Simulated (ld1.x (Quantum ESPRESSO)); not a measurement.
## Building the PAW potential for Ta (Z = 73) (LDA (PZ), scalar-relativistic).

ld1.x (Quantum ESPRESSO) 7.5 was run on this input:

```
&input
   title='Ta', zed=73., rel=1, dft='PZ', iswitch=3,
   config='[Xe] 4f14 5d3 6s2 6p0',
   nld=3, rlderiv=4.75, eminld=-2.0, emaxld=5.0, deld=0.02
 /
 &inputp
   pseudotype=3, lpaw=.true., tm=.true., lloc=-2, rcloc=1.95,
   nlcc=.true., rcore=1.50,
   which_augfun='BESSEL', rmatch_augfun=1.45,
   file_pseudopw='Ta.UPF', file_wfcaegen='ae.wfc', file_wfcncgen='nc.wfc', file_beta='beta', file_chi='chi', file_wfcusgen='us.wfc'
 /
6
6S  1  0   2.00   0.00  2.00  2.55  0.0
6S  1  0   0.00   0.90  2.00  2.55  0.0
6P  2  1   0.00   0.00  3.40  4.40  0.0
6P  2  1   0.00   4.25  3.40  4.40  0.0
5D  3  2   3.00   0.00  2.30  2.55  0.0
5D  3  2   0.00   3.55  2.30  2.55  0.0
 &test
   configts(1)='5d3 6s2 6p0'
 /
```

Command:

```bash
ld1.x < Ta.in > Ta.out
```

The program printed (shortened: banner, matrices, multipoles, cross overlaps and the repeated all-electron block are left out):

```
Program LD1 v.7.5
     --------------------------- All-electron run ----------------------------

     Ta
     scalar relativistic calculation

     atomic number is 73.00
     dft =PZ   lsd =0 sic =0 latt =0  beta=0.20 tr2=1.0E-14
     Exchange-correlation= PZ
                           (   1   1   0   0   0   0   0)
     mesh =1273 r(mesh) = 100.43799 a.u. xmin = -7.00 dx = 0.01250
     1 Ry =  13.60569312 eV, c = 137.03599908

     n l     nl                  e(Ry)          e(Ha)          e(eV)
     1 0     1S 1( 2.00)     -4947.5413     -2473.7707    -67314.7290
     2 0     2S 1( 2.00)      -850.1251      -425.0626    -11566.5414
     2 1     2P 1( 6.00)      -745.2664      -372.6332    -10139.8659
     3 0     3S 1( 2.00)      -194.7102       -97.3551     -2649.1678
     3 1     3P 1( 6.00)      -163.5280       -81.7640     -2224.9112
     4 0     4S 1( 2.00)       -39.6484       -19.8242      -539.4444
     4 1     4P 1( 6.00)       -29.4150       -14.7075      -400.2117
     3 2     3D 1(10.00)      -127.0844       -63.5422     -1729.0709
     5 0     5S 1( 2.00)        -5.3793        -2.6896       -73.1890
     5 1     5P 1( 6.00)        -2.9075        -1.4537       -39.5579
     4 2     4D 1(10.00)       -16.3170        -8.1585      -222.0035
     4 3     4F 1(14.00)        -1.8323        -0.9162       -24.9300
     5 2     5D 1( 3.00)        -0.2782        -0.1391        -3.7851
     6 0     6S 1( 2.00)        -0.4131        -0.2065        -5.6204
     6 1     6P 1( 0.00)        -0.1089        -0.0545        -1.4821

     final scf error:  9.2E-15 reached in  30 iterations

     Etot =  -31190.698092 Ry,  -15595.349046 Ha, -424371.066530 eV

     Ekin =   34267.250156 Ry,   17133.625078 Ha,  466229.689786 eV
     Encl =  -77054.293782 Ry,  -38527.146891 Ha,-1048377.075013 eV
     Eh   =   12208.123594 Ry,    6104.061797 Ha,  166099.983224 eV
     Exc  =    -611.778059 Ry,    -305.889029 Ha,   -8323.664526 eV

     normalization and overlap integrals

     s(1S/1S) =  1.000000  <r> =   0.0187  <r2> =    0.0005  r(max) =   0.0116
     s(2S/2S) =  1.000000  <r> =   0.0790  <r2> =    0.0074  r(max) =   0.0670
     s(2P/2P) =  1.000000  <r> =   0.0706  <r2> =    0.0061  r(max) =   0.0549
     s(3S/3S) =  1.000000  <r> =   0.2050  <r2> =    0.0480  r(max) =   0.1891
     s(3P/3P) =  1.000000  <r> =   0.2050  <r2> =    0.0487  r(max) =   0.1868
     s(4S/4S) =  1.000000  <r> =   0.4590  <r2> =    0.2379  r(max) =   0.4315
     s(4P/4P) =  1.000000  <r> =   0.4880  <r2> =    0.2710  r(max) =   0.4480
     s(3D/3D) =  1.000000  <r> =   0.1857  <r2> =    0.0404  r(max) =   0.1510
     s(5S/5S) =  1.000000  <r> =   1.0994  <r2> =    1.3600  r(max) =   0.9847
     s(5P/5P) =  1.000000  <r> =   1.2943  <r2> =    1.9046  r(max) =   1.1298
     s(4D/4D) =  1.000000  <r> =   0.5233  <r2> =    0.3177  r(max) =   0.4593
     s(4F/4F) =  1.000000  <r> =   0.6394  <r2> =    0.5210  r(max) =   0.4424
     s(5D/5D) =  1.000000  <r> =   2.2477  <r2> =    6.2458  r(max) =   1.5833
     s(6S/6S) =  1.000000  <r> =   3.2782  <r2> =   12.2671  r(max) =   2.7443
     s(6P/6P) =  1.000000  <r> =   4.8420  <r2> =   27.3461  r(max) =   3.8944

     ------------------------ End of All-electron run ------------------------

     --------------------- Generating PAW atomic setup --------------------

      Generating local potential from pseudized AE potential:
      Matching radius rcloc =   1.9500
      Enforcing V''(0)=0 (lloc=-2)

      Local pseudo, rcloc= 1.934 Estimated cut-off energy=     8.61 Ry

      Computing core charge for nlcc:

       r > 1.51 : true rho core
       r < 1.51 : rho core = a sin(br)/r    a=   7.98  b=   1.73

      Integrated core pseudo-charge :   9.63
      Wfc-us  6S rcutus= 2.546  Estimated cut-off energy=     6.64 Ry
      Wfc-us  6S rcutus= 2.546  Estimated cut-off energy=     8.60 Ry
      Wfc-us  6P rcutus= 4.413  Estimated cut-off energy=     3.93 Ry
      Wfc-us  6P rcutus= 4.413  Estimated cut-off energy=     7.37 Ry
      Wfc-us  5D rcutus= 2.546  Estimated cut-off energy=    17.81 Ry
      Wfc-us  5D rcutus= 2.546  Estimated cut-off energy=    17.16 Ry

     Required augmentation: BESSEL   radius:    1.450000
     Suggested rho cutoff for augmentation:  47.18 Ry

     Estimated PAW energy = -617.025940 Ryd

     ------------------- End of pseudopotential generation -------------------

     Computing logarithmic derivative in   4.72709
     Computing logarithmic derivative in   4.72709
     Computing the partial wave expansion
     R is outside the sphere for l=    0 j= 0.00
     R is outside the sphere for l=    0 j= 0.00
     R is outside the sphere for l=    1 j= 0.00
     R is outside the sphere for l=    1 j= 0.00
     R is outside the sphere for l=    2 j= 0.00
     R is outside the sphere for l=    2 j= 0.00

     ---------------------- Testing the pseudopotential ----------------------

     Ta
     scalar relativistic calculation

     atomic number is 73.00   valence charge is  5.00
     dft = SLA  PZ   NOGX NOGC   lsd =0 sic =0 latt =0  beta=0.20 tr2=1.0E-14
     mesh =1273 r(mesh) = 100.43799 xmin = -7.00 dx = 0.01250

     n l     nl             e AE (Ry)        e PS (Ry)    De AE-PS (Ry)
     3 2     5D   1( 3.00)       -0.27820       -0.27820        0.00000
     1 0     6S   1( 2.00)       -0.41309       -0.41310        0.00000
     2 1     6P   1( 0.00)       -0.10893       -0.10893        0.00000

     eps = 5.9E-16  iter =  3

     Etot =  -31190.698092 Ry,  -15595.349046 Ha, -424371.066530 eV
     Etotps =  -617.025943 Ry,    -308.512972 Ha,   -8395.065632 eV

     Ekin =      30.325575 Ry,      15.162787 Ha,     412.600463 eV
     Encl =     -44.138635 Ry,     -22.069318 Ha,    -600.536725 eV
     Ehrt =       8.565174 Ry,       4.282587 Ha,     116.535132 eV
     Ecxc =    -611.778057 Ry,    -305.889029 Ha,   -8323.664503 eV
     (Ecc =     -11.627239 Ry,      -5.813619 Ha,    -158.196640 eV)

     ---------------------- End of pseudopotential test ----------------------
```

Generation and configuration tests took about 2 s on one core of a shared server CPU.

Transferability test of the new file with ld1.x, input:

```
&input
   title='Ta', zed=73., rel=1, dft='PZ', iswitch=2,
   config='[Xe] 4f14 5d3 6s2 6p0'
 /
 &test
   file_pseudo='Ta.UPF', nconf=10,
   configts(1)='5d3 6s2 6p0',
   configts(2)='5d3 6s1 6p0',
   configts(3)='5d3 6s0 6p0',
   configts(4)='5d2 6s0 6p0',
   configts(5)='5d4 6s1 6p0',
   configts(6)='5d1 6s0 6p0',
   configts(7)='5d2 6s2 6p1',
   configts(8)='5d4 6s0 6p0',
   configts(9)='5d3 6s2 6p0', lsdts(9)=1,
   configts(10)='5d3 6s1 6p0', lsdts(10)=1
 /
```

```bash
ld1.x < Ta.test.in > Ta.test.out
```

Pseudopotential blocks of its output, shortened (energy terms left out; the distinct warnings before each block abridged to one line each):

```
     ---------------------- Testing the pseudopotential ----------------------

     n l     nl             e AE (Ry)        e PS (Ry)    De AE-PS (Ry)
     3 2     5D   1( 3.00)       -0.27820       -0.27820        0.00000
     1 0     6S   1( 2.00)       -0.41309       -0.41310        0.00000
     2 1     6P   1( 0.00)       -0.10893       -0.10893        0.00000

     eps = 5.8E-16  iter =  3

     Etot =  -31190.698092 Ry,  -15595.349046 Ha, -424371.066530 eV
     Etotps =  -617.025943 Ry,    -308.512972 Ha,   -8395.065632 eV

     ---------------------- End of pseudopotential test ----------------------

          ---------------------- Testing the pseudopotential ----------------------

     n l     nl             e AE (Ry)        e PS (Ry)    De AE-PS (Ry)
     3 2     5D   1( 3.00)       -0.79084       -0.79231        0.00147
     1 0     6S   1( 1.00)       -0.87565       -0.87650        0.00085
     2 1     6P   1( 0.00)       -0.49896       -0.49980        0.00084

     eps = 2.8E-16  iter =  9

     Etot =  -31190.058534 Ry,  -15595.029267 Ha, -424362.364899 eV
     Etotps =  -616.385803 Ry,    -308.192901 Ha,   -8386.356075 eV
     dEtot_ae =       0.639558 Ry
     dEtot_ps =       0.640141 Ry,   Delta E=      -0.000583 Ry

     ---------------------- End of pseudopotential test ----------------------

          ---------------------- Testing the pseudopotential ----------------------

     n l     nl             e AE (Ry)        e PS (Ry)    De AE-PS (Ry)
     3 2     5D   1( 3.00)       -1.36942       -1.37550        0.00608  !
     1 0     6S   1( 0.00)       -1.37982       -1.38359        0.00377
     2 1     6P   1( 0.00)       -0.93318       -0.94014        0.00696  !

     eps = 7.9E-15  iter =  7

     Etot =  -31188.933361 Ry,  -15594.466681 Ha, -424347.056147 eV
     Etotps =  -615.258213 Ry,    -307.629107 Ha,   -8371.014440 eV
     dEtot_ae =       1.764731 Ry
     dEtot_ps =       1.767730 Ry,   Delta E=      -0.002999 Ry

     ---------------------- End of pseudopotential test ----------------------

          ---------------------- Testing the pseudopotential ----------------------

     n l     nl             e AE (Ry)        e PS (Ry)    De AE-PS (Ry)
     3 2     5D   1( 2.00)       -2.16480       -2.19534        0.03054  !
     1 0     6S   1( 0.00)       -2.01785       -2.03418        0.01632  !
     2 1     6P   1( 0.00)       -1.48196       -1.51081        0.02884  !

     eps = 3.7E-16  iter =  7

     Etot =  -31187.174739 Ry,  -15593.587370 Ha, -424323.128874 eV
     Etotps =  -613.482708 Ry,    -306.741354 Ha,   -8346.857455 eV
     dEtot_ae =       3.523353 Ry
     dEtot_ps =       3.543236 Ry,   Delta E=      -0.019883 Ry

     ---------------------- End of pseudopotential test ----------------------

          ---------------------- Testing the pseudopotential ----------------------

     n l     nl             e AE (Ry)        e PS (Ry)    De AE-PS (Ry)
     3 2     5D   1( 4.00)       -0.20834       -0.20681       -0.00153
     1 0     6S   1( 1.00)       -0.37965       -0.37994        0.00030
     2 1     6P   1( 0.00)       -0.09665       -0.09726        0.00061

     eps = 1.9E-15  iter = 35

     Etot =  -31190.544299 Ry,  -15595.272149 Ha, -424368.974069 eV
     Etotps =  -616.870830 Ry,    -308.435415 Ha,   -8392.955207 eV
     dEtot_ae =       0.153793 Ry
     dEtot_ps =       0.155113 Ry,   Delta E=      -0.001320 Ry

     ---------------------- End of pseudopotential test ----------------------

          Warning: n=2, l=1 expected 0 nodes, found 1
     ---------------------- Testing the pseudopotential ----------------------

     n l     nl             e AE (Ry)        e PS (Ry)    De AE-PS (Ry)
     3 2     5D   1( 1.00)       -3.04770       -3.12820        0.08050  !
     1 0     6S   1( 0.00)       -2.71353       -2.75850        0.04497  !
     2 1     6P   1( 0.00)       -2.09105       -2.16406        0.07300  !

     eps = 3.7E-18  iter =  7

     Etot =  -31184.575545 Ry,  -15592.287773 Ha, -424287.765036 eV
     Etotps =  -610.829872 Ry,    -305.414936 Ha,   -8310.763794 eV
     dEtot_ae =       6.122547 Ry
     dEtot_ps =       6.196071 Ry,   Delta E=      -0.073524 Ry

     ---------------------- End of pseudopotential test ----------------------

          ---------------------- Testing the pseudopotential ----------------------

     n l     nl             e AE (Ry)        e PS (Ry)    De AE-PS (Ry)
     3 2     5D   1( 2.00)       -0.46942       -0.47070        0.00128
     1 0     6S   1( 2.00)       -0.52886       -0.52834       -0.00053
     2 1     6P   1( 1.00)       -0.18018       -0.18254        0.00236

     eps = 4.8E-16  iter = 12

     Etot =  -31190.470991 Ry,  -15595.235495 Ha, -424367.976659 eV
     Etotps =  -616.799102 Ry,    -308.399551 Ha,   -8391.979299 eV
     dEtot_ae =       0.227101 Ry
     dEtot_ps =       0.226841 Ry,   Delta E=       0.000260 Ry

     ---------------------- End of pseudopotential test ----------------------

          ---------------------- Testing the pseudopotential ----------------------

     n l     nl             e AE (Ry)        e PS (Ry)    De AE-PS (Ry)
     3 2     5D   1( 4.00)       -0.68748       -0.68559       -0.00189
     1 0     6S   1( 0.00)       -0.81685       -0.81713        0.00027
     2 1     6P   1( 0.00)       -0.46114       -0.46176        0.00062

     eps = 7.5E-15  iter =  9

     Etot =  -31189.950890 Ry,  -15594.975445 Ha, -424360.900324 eV
     Etotps =  -616.276943 Ry,    -308.138471 Ha,   -8384.874963 eV
     dEtot_ae =       0.747202 Ry
     dEtot_ps =       0.749000 Ry,   Delta E=      -0.001798 Ry

     ---------------------- End of pseudopotential test ----------------------
```

The test run then stopped with an error in new_paw_hamiltonian: “negative rho”.
